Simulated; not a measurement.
Gas-phase electronic energies from the program, PBE0-D4/def2-TZVP geometries. CBS: MP2 limit from def2 TZ/QZ plus the TZ coupled-cluster correction, frozen cores. Functionals use def2-TZVPP. B3LYP here is the variant with VWN-RPA as its local correlation; programs differ in this. Elements past krypton have def2 core potentials. For Sn outer-core shells are correlated without core-valence functions, which leaves a few kJ/mol of doubt a bond. One conformer a species, not always the lowest.

Consider the redistribution: `C=C(S)[SiH2]Cl` + `[OH][SnH]([OH])[OH]` → `C=C([SiH3])S` + `[OH][Sn]([OH])([OH])[Cl]`.

| level | ΔE (kcal/mol) | difference from CCSD(T)/CBS |
| --- | --- | --- |
| PBE-D4 | 2.7 | 0.2 |
| r2SCAN-D4 | 2.6 | 0.1 |
| PBE0-D4 | 3.1 | 0.6 |
| B3LYP-D4 | 2.6 | 0.1 |
| ωB97X-V | 2.9 | 0.4 |
| ωB97M-V | 3.6 | 1.1 |
| B2PLYP | 2.5 | 0.0 |
| PBE | 2.5 | 0.0 |
| r2SCAN | 2.5 | 0.0 |
| PBE0 | 2.9 | 0.4 |
| B3LYP | 2.3 | -0.2 |
| HF/def2-TZVPP | 1.4 | -1.1 |
| MP2/def2-TZVPP | 3.5 | 1.0 |
| SCS-MP2/def2-TZVPP | 3.0 | 0.5 |
| CCSD/def2-TZVPP | 2.9 | 0.4 |
| CCSD(T)/def2-TZVPP | 2.7 | 0.2 |
| HF/def2-QZVPP | 1.2 | -1.3 |
| MP2/def2-QZVPP | 3.3 | 0.8 |
| SCS-MP2/def2-QZVPP | 2.8 | 0.3 |
| HF/CBS(def2) | 1.1 | -1.4 |
| MP2/CBS(def2) | 3.3 | 0.8 |
| CCSD/CBS(def2) | 2.7 | 0.2 |
| CCSD(T)/CBS | 2.5 | 0 |

Largest T1 diagnostic among the species: 0.014.

In def2-TZVPP, CCSD(T) changes the Hartree–Fock value by +1.3 kcal/mol (the triples alone add −0.2 kcal/mol) and MP2 changes it by +2.1 kcal/mol.

CCSD(T)/CBS has its own doubt, a few kJ/mol and more with outer-core shells, so smaller differences from it don't rank the levels.

Wall times of runs on species here (8 to 10 atoms): PBE-D4/def2-TZVPP single point (4 runs), 1.6 to 3.5 s each; r2SCAN-D4/def2-TZVPP single point (4 runs), 3 to 7.5 s each; B97M-V/def2-TZVPP single point (3 runs), 6 to 14 s each; wB97M-V/def2-TZVPP single point (4 runs), 7.5 to 17 s each; PBE0-D4/def2-TZVP relaxation (4 runs), 15 to 40 s each; CCSD(T)/def2-TZVPP single point (4 runs), 94 s to 2.6 min each. They ran on 2 to 4 threads of Arm Neoverse V1 or Arm Neoverse V2. The hosts were shared with other jobs. The program was a development build.
